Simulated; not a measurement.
The numbers below are computed, except where a source is named.
Question: These are the eigenvalues of the occupied orbitals of an atom or ion with whole-number occupations (eV). Level of theory: non-relativistic Kohn-Sham, LDA (Slater exchange, Perdew-Wang correlation), spin-polarised, spherical densities, point nucleus (a radial shooting solver on a logarithmic mesh with Libxc functionals).

orbital  eigenvalue
1s down   -143264.7
1s up     -143264.7
2s up     -28285.63
2s down   -28284.96
2p up     -27605.75
2p down   -27605.35
3s up     -9766.518
3s down   -9760.214
3p up     -9432.693
3p down   -9426.941
3d up     -8812.266
3d down   -8808.048
4s up     -4573.155
4s down   -4568.349
4p up     -4413.462
4p down   -4408.539
4d up     -4123.223
4d down   -4117.864
4f up     -3751.289

Which element is it, and in what charge state? The configuration may be excited. Open shells, if any, are filled with parallel spins first.

Answer: Z = 108, hassium, charge +60: Hs60+ in [Kr] 4d10 4f2. The list shows which subshells hold electrons but not how many an open one holds; the 1s level, -5264.9 hartree, gives Z - s = 102.6 by -(Z - s)^2/2, which with screening narrows Z to a few neighbours, and the depths of the outer levels then fix element, charge and occupations together.

Time and hardware: the calculation behind this needed 0.22 s of wall time on one thread (processor not recorded).
